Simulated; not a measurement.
Gas-phase electronic energies from the program, PBE0-D4/def2-TZVP geometries. CCSD(T)/CBS is the MP2 limit (def2-TZVPP, def2-QZVPP) plus CCSD(T) − MP2 in def2-TZVPP, frozen cores. DFT in def2-TZVPP. HSE06 is defined as in plane-wave codes.

`B/C=C/B` → `BC(B)=C`  (isomerisation)

`B/C=C/B`:

Cartesian coordinates in Å:
```
B -0.477 1.137 1.544
C 0.332 0.341 0.496
C -0.253 -0.143 -0.623
B 0.455 -1.193 -1.508
H -1.492 1.675 1.206
H -0.128 1.201 2.686
H 1.366 0.049 0.682
H -1.286 0.151 -0.810
H -0.165 -1.933 -2.215
H 1.647 -1.285 -1.457
```

`BC(B)=C`:

Cartesian coordinates in Å:
```
B 0.532 0.310 1.411
C 0.008 0.008 -0.013
B -1.156 -0.959 -0.341
C 0.611 0.635 -1.049
H 0.046 -0.203 2.377
H 1.445 1.075 1.556
H -1.483 -1.124 -1.484
H -1.739 -1.548 0.522
H 0.299 0.475 -2.080
H 1.437 1.329 -0.899
```

**Question.** Is it downhill or uphill in electronic energy at CCSD(T)/CBS, and by how much? (Best estimate.)

**Answer.** The program gave: Nearly level: ΔE = -2.9 kJ/mol.

**Question.** What do these levels give: r2SCAN-D4, PBE0-D4, r2SCAN0-D4, ωB97X-V, ωB97M-V, PBE-QIDH, revPBE, r2SCANh, HSE06, CCSD(T)/def2-TZVPP, HF/def2-QZVPP, MP2/def2-QZVPP? (Estimate.)

**Answer.** Computed: r2SCAN-D4 0.1, PBE0-D4 -1.9, r2SCAN0-D4 -2.2, ωB97X-V -4.0, ωB97M-V -4.0, PBE-QIDH -3.8, revPBE 2.2, r2SCANh -0.7, HSE06 -1.0, CCSD(T)/def2-TZVPP -3.3, HF/def2-QZVPP -5.2, MP2/def2-QZVPP -4.4 kJ/mol.

Largest T1 diagnostic among the species: 0.011.

Leaving LDA and LC-ωPBE aside and taking each functional with its dispersion term where it has one, the values, not all of them listed here, spread over 4.9 kJ/mol, from ωB97M-V to BLYP-D4. From BLYP to BHLYP (50 % exact exchange), in def2-TZVPP and without D4, ΔE moves by −5.2 kJ/mol.

Wall-clock times of runs on species here (10 atoms): BLYP-D4/def2-TZVPP single point (2 runs), 1.4 to 2.1 s each; PBE0-D4/def2-TZVPP single point (2 runs), 1.8 to 2.6 s each; r2SCAN-D4/def2-TZVPP single point (2 runs), 2.9 to 4.7 s each; wB97M-V/def2-TZVPP single point (2 runs), 6.5 to 11 s each; PBE0-D4/def2-TZVP relaxation (2 runs), 9.5 to 61 s each; PBE0-D4/def2-TZVP vibrational analysis (2 runs), 78 s to 2 min each. They ran on 2 threads of AMD EPYC 9B14 or Arm Neoverse V1. The hosts were shared, so the times are rough. The program was a development build.
